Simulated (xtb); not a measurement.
xtb input (GFN2-xTB):

```bash
xtb mol.xyz --gfn 2 --sp --chrg 0 --uhf 2
```
mol.xyz:
```
3

W      0.09768715    -0.08947022     0.10273409
O      0.65987391     0.61631571    -1.35584027
O     -1.56348005     0.21128385     0.40554995
```

Output:

```
           -------------------------------------------------
          |                Calculation Setup                |
           -------------------------------------------------

           -------------------------------------------------
          |                 G F N 2 - x T B                 |
           -------------------------------------------------

        Reference                      10.1021/acs.jctc.8b01176
      * Hamiltonian:
        H0-scaling (s, p, d)           1.850000    2.230000    2.230000
        zeta-weighting                 0.500000
      * Dispersion:
        s8                             2.700000
        a1                             0.520000
        a2                             5.000000
        s9                             5.000000
      * Repulsion:
        kExp                           1.500000    1.000000
        rExp                           1.000000
      * Coulomb:
        alpha                          2.000000
        third order                    shell-resolved
        anisotropic                    true
        a3                             3.000000
        a5                             4.000000
        cn-shift                       1.200000
        cn-exp                         4.000000
        max-rad                        5.000000

          ...................................................
          :                      SETUP                      :
          :.................................................:
          :  # basis functions                  18          :
          :  # atomic orbitals                  17          :
          :  # shells                            7          :
          :  # electrons                        18          :
          :  max. iterations                   250          :
          :  Hamiltonian                  GFN2-xTB          :
          :  restarted?                      false          :
          :  GBSA solvation                  false          :
          :  PC potential                    false          :
          :  electronic temp.          300.0000000     K    :
          :  accuracy                    1.0000000          :
          :  -> integral cutoff          0.2500000E+02      :
          :  -> integral neglect         0.1000000E-07      :
          :  -> SCF convergence          0.1000000E-05 Eh   :
          :  -> wf. convergence          0.1000000E-03 e    :
          :  Broyden damping             0.4000000          :
          :  net charge                          0          :
          :  unpaired electrons                  2          :
          ...................................................

 iter      E             dE          RMSdq      gap      omega  full diag
   1      5.8352825  0.583528E+01  0.476E+01    0.19       0.0  T
   2     -5.8177192 -0.116530E+02  0.348E+01    0.82       1.0  T
   3     -7.1482142 -0.133050E+01  0.434E+01    0.12       1.0  T
   4     -7.5027171 -0.354503E+00  0.247E+01    0.05       1.0  T
   5     -8.0108337 -0.508117E+00  0.320E+01    0.26       1.0  T
   6     -9.3938416 -0.138301E+01  0.185E+01    0.16       1.0  T
   7     -9.0659269  0.327915E+00  0.176E+01    0.02       1.0  T
   8     13.5165958  0.225825E+02  0.634E+01    0.21       1.0  T
   9     -9.9982463 -0.235148E+02  0.286E+01    0.29       1.0  T
  10     -9.3814097  0.616837E+00  0.187E+01    0.16       1.0  T
  11     -9.6763623 -0.294953E+00  0.144E+01    0.17       1.0  T
  12     -9.8217856 -0.145423E+00  0.128E+01    0.08       1.0  T
  13     -9.8712165 -0.494308E-01  0.125E+01    0.07       1.0  T
  14     -9.9751924 -0.103976E+00  0.110E+01    0.10       1.0  T
  15     -9.9689540  0.623837E-02  0.115E+01    0.11       1.0  T
  16    -10.0913791 -0.122425E+00  0.104E+01    0.13       1.0  T
  17    -10.0945112 -0.313214E-02  0.773E+00    0.16       1.0  T
  18    -10.1287863 -0.342751E-01  0.672E+00    0.18       1.0  T
  19    -10.4235310 -0.294745E+00  0.166E+00    0.24       1.0  T
  20    -10.4098518  0.136792E-01  0.217E+00    0.23       1.0  T
  21    -10.4284476 -0.185958E-01  0.159E+00    0.25       1.0  T
  22    -10.4335372 -0.508959E-02  0.200E+00    0.27       1.0  T
  23    -10.4337756 -0.238459E-03  0.182E+00    0.27       1.0  T
  24    -10.4282726  0.550306E-02  0.167E+00    0.24       1.0  T
  25    -10.4306987 -0.242614E-02  0.133E+00    0.24       1.0  T
  26    -10.4326701 -0.197140E-02  0.105E+00    0.25       1.0  T
  27    -10.4350142 -0.234409E-02  0.489E-01    0.26       1.0  T
  28    -10.4348524  0.161761E-03  0.575E-01    0.26       1.0  T
  29    -10.4345089  0.343565E-03  0.592E-01    0.26       1.0  T
  30    -10.4346739 -0.165006E-03  0.324E-01    0.26       1.0  T
  31    -10.4351403 -0.466394E-03  0.241E-01    0.27       1.0  T
  32    -10.4351587 -0.184102E-04  0.193E-01    0.27       1.0  T
  33    -10.4351755 -0.167946E-04  0.473E-02    0.26       1.2  T
  34    -10.4351857 -0.102868E-04  0.152E-02    0.26       3.8  T
  35    -10.4351869 -0.111304E-05  0.788E-03    0.26       7.3  T
  36    -10.4351869 -0.595173E-07  0.145E-03    0.26      40.0  T
  37    -10.4351869  0.696261E-09  0.942E-04    0.26      61.3  T
  38    -10.4351869 -0.230189E-08  0.405E-04    0.26     142.5  T

   *** convergence criteria satisfied after 38 iterations ***

         #    Occupation            Energy/Eh            Energy/eV
      -------------------------------------------------------------
         1        2.0000           -0.7301794             -19.8692
       ...           ...                  ...                  ...
         4        2.0000           -0.5092759             -13.8581
         5        2.0000           -0.4916690             -13.3790
         6        2.0000           -0.4832478             -13.1498
         7        2.0000           -0.4825866             -13.1319
         8        2.0000           -0.4624176             -12.5830
         9        1.0000           -0.4206491             -11.4464
        10        0.9940           -0.3662935              -9.9674 (HOMO)
        11        0.0060           -0.3565823              -9.7031 (LUMO)
        12                         -0.2925444              -7.9605
        13                         -0.2523150              -6.8658
        14                         -0.1562965              -4.2530
        15                         -0.1458072              -3.9676
       ...                                ...                  ...
        17                          0.3469837               9.4419
      -------------------------------------------------------------
                  HL-Gap            0.0097112 Eh            0.2643 eV
             Fermi-level           -0.4014856 Eh          -10.9250 eV

 transition dipole moment (au) for excitation:           9          10
     X       Y       Z
   0.1770   0.6111   0.3639  total (au/Debye):    0.733   1.863
 dE (eV)             :    1.479
 oscillator strength :  0.27533E-01

 SCC (total)                   0 d,  0 h,  0 min,  0.003 sec
 SCC setup                      ...        0 min,  0.000 sec (  1.580%)
 Dispersion                     ...        0 min,  0.000 sec (  0.496%)
 classical contributions        ...        0 min,  0.000 sec (  0.310%)
 integral evaluation            ...        0 min,  0.000 sec (  8.138%)
 iterations                     ...        0 min,  0.002 sec ( 68.590%)
 molecular gradient             ...        0 min,  0.000 sec (  9.039%)
 printout                       ...        0 min,  0.000 sec ( 11.580%)

         :::::::::::::::::::::::::::::::::::::::::::::::::::::
         ::                     SUMMARY                     ::
         :::::::::::::::::::::::::::::::::::::::::::::::::::::
         :: total energy             -10.400843985017 Eh    ::
         :: gradient norm              0.019893368381 Eh/a0 ::
         :: HOMO-LUMO gap              0.264254430198 eV    ::
         ::.................................................::
         :: SCC energy               -10.435186918090 Eh    ::
         :: -> isotropic ES            0.013672458011 Eh    ::
         :: -> anisotropic ES          0.003165398085 Eh    ::
         :: -> anisotropic XC         -0.000026699433 Eh    ::
         :: -> dispersion             -0.001271569491 Eh    ::
         :: repulsion energy           0.034342933073 Eh    ::
         :: add. restraining           0.000000000000 Eh    ::
         :: total charge               0.000000000000 e     ::
         :::::::::::::::::::::::::::::::::::::::::::::::::::::

           -------------------------------------------------
          |                Property Printout                |
           -------------------------------------------------

    * Orbital Energies and Occupations

         #    Occupation            Energy/Eh            Energy/eV
      -------------------------------------------------------------
         1        2.0000           -0.7301794             -19.8692
         2        2.0000           -0.7002293             -19.0542
         3        2.0000           -0.5241488             -14.2628
         4        2.0000           -0.5092759             -13.8581
         5        2.0000           -0.4916690             -13.3790
         6        2.0000           -0.4832478             -13.1498
         7        2.0000           -0.4825866             -13.1319
         8        2.0000           -0.4624176             -12.5830
         9        1.0000           -0.4206491             -11.4464
        10        0.9940           -0.3662935              -9.9674 (HOMO)
        11        0.0060           -0.3565823              -9.7031 (LUMO)
        12                         -0.2925444              -7.9605
        13                         -0.2523150              -6.8658
        14                         -0.1562965              -4.2530
        15                         -0.1458072              -3.9676
        16                          0.2080809               5.6622
        17                          0.3469837               9.4419
      -------------------------------------------------------------
                  HL-Gap            0.0097112 Eh            0.2643 eV
             Fermi-level           -0.4014856 Eh          -10.9250 eV

     #   Z          covCN         q      C6AA      α(0)
     1  74 W        1.660     0.738   432.458    45.866
     2   8 O        0.830    -0.369    21.080     6.155
     3   8 O        0.830    -0.369    21.080     6.155

 Mol. C6AA /au·bohr⁶  :        872.332414
 Mol. C8AA /au·bohr⁸  :      91633.446231
 Mol. α(0) /au        :         58.175856

Wiberg/Mayer (AO) data.
largest (>0.10) Wiberg bond orders for each atom

 ---------------------------------------------------------------------------
     #   Z sym  total        # sym  WBO       # sym  WBO       # sym  WBO
 ---------------------------------------------------------------------------
     1  74 W    4.790 --     3 O    2.395     2 O    2.395
     2   8 O    2.539 --     1 W    2.395     3 O    0.144
     3   8 O    2.539 --     1 W    2.395     2 O    0.144
 ---------------------------------------------------------------------------

Topologies differ in total number of bonds
Writing topology from bond orders to xtbtopo.mol

molecular dipole:
                 x           y           z       tot (Debye)
 q only:        0.766      -0.702       0.806
   full:        1.098      -1.005       1.154       4.787
molecular quadrupole (traceless):
                xx          xy          yy          xz          yz          zz
 q only:       -2.194      -0.185       2.651       3.060       1.445      -0.457
  q+dip:       -2.032      -0.343       2.433       3.035       1.161      -0.401
   full:       -1.987      -0.270       2.388       2.892       1.203      -0.401

           -------------------------------------------------
          | TOTAL ENERGY              -10.400843985017 Eh   |
Note: The following floating-point exceptions are signalling: IEEE_UNDERFLOW_FLAG IEEE_DENORMAL
normal termination of xtb
          | GRADIENT NORM               0.019893368381 Eh/α |
          | HOMO-LUMO GAP               0.264254430198 eV   |
           -------------------------------------------------

------------------------------------------------------------------------
------------------------------------------------------------------------
 total:
 SCF:
```
